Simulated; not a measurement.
Ac3+, 86 electrons, occupied as [Rn]. Method: scalar-relativistic Kohn-Sham, LDA (Slater exchange, Perdew-Wang correlation), spin-polarised, spherical densities, finite nucleus; Fermi nuclear charge, rms radius 5.6697 fm; computed with a radial shooting solver on a logarithmic mesh with Libxc functionals.

Local quantities along the radius. ELF = 1/(1 + alpha^2) is the electron localisation function; alpha = (tau - tau_W)/tau_unif compares the Pauli kinetic energy density with that of the uniform gas (summed over spins); s = |grad rho|/(2 (3 pi^2)^(1/3) rho^(4/3)) is the reduced gradient; 4 pi r^2 rho is in e/bohr. tau is taken from the large components.

| r (bohr) | ELF | alpha | s | 4 pi r^2 rho |
|---|---|---|---|---|
| 0.001584 | 0.999 | 0.02686 | 0.7614 | 33.63 |
| 0.00213 | 0.999 | 0.03276 | 0.6944 | 47.83 |
| 0.002864 | 0.998 | 0.04238 | 0.6535 | 65.71 |
| 0.00382 | 0.997 | 0.05853 | 0.6369 | 85.68 |
| 0.005136 | 0.992 | 0.08956 | 0.6430 | 106.1 |
| 0.006905 | 0.977 | 0.1538 | 0.6716 | 121.7 |
| 0.009284 | 0.918 | 0.2995 | 0.7160 | 127.2 |
| 0.01248 | 0.713 | 0.6348 | 0.7410 | 121.5 |
| 0.01665 | 0.416 | 1.185 | 0.6549 | 112.9 |
| 0.02238 | 0.348 | 1.367 | 0.4176 | 117.6 |
| 0.03009 | 0.561 | 0.8854 | 0.2818 | 144.1 |
| 0.04046 | 0.738 | 0.5963 | 0.3426 | 171.0 |
| 0.05439 | 0.645 | 0.7425 | 0.4599 | 163.4 |
| 0.07313 | 0.368 | 1.311 | 0.3999 | 138.1 |
| 0.09754 | 0.484 | 1.032 | 0.2074 | 149.1 |
| 0.1311 | 0.707 | 0.6430 | 0.3138 | 163.8 |
| 0.1763 | 0.463 | 1.078 | 0.4695 | 120.1 |
| 0.237 | 0.365 | 1.319 | 0.1896 | 100.8 |
| 0.3187 | 0.705 | 0.6475 | 0.2538 | 116.3 |
| 0.4285 | 0.565 | 0.8766 | 0.5144 | 76.59 |
| 0.5715 | 0.324 | 1.444 | 0.4327 | 40.94 |
| 0.7684 | 0.639 | 0.7515 | 0.3825 | 32.64 |
| 1.033 | 0.503 | 0.9948 | 0.6123 | 19.20 |
| 1.389 | 0.390 | 1.250 | 0.5665 | 10.13 |
| 1.867 | 0.719 | 0.6247 | 0.6929 | 6.197 |
| 2.511 | 0.709 | 0.6399 | 1.390 | 2.317 |
| 3.348 | 0.273 | 1.631 | 3.413 | 0.3871 |
| 4.502 | 0.011 | 9.479 | 11.82 | 0.02034 |
| 6.053 | 0.000 | 143.7 | 64.32 | 0.0002526 |

On this mesh the ELF has minima near r = 0.019, 0.084, 0.21, 0.57, 1.2 bohr, which separate the shells, and maxima near 0.040 (0.74), 0.13 (0.71), 0.32 (0.70), 0.77 (0.64), 2.2 (0.77).

The calculation behind this took 0.31 s of wall time on one thread (processor not recorded).
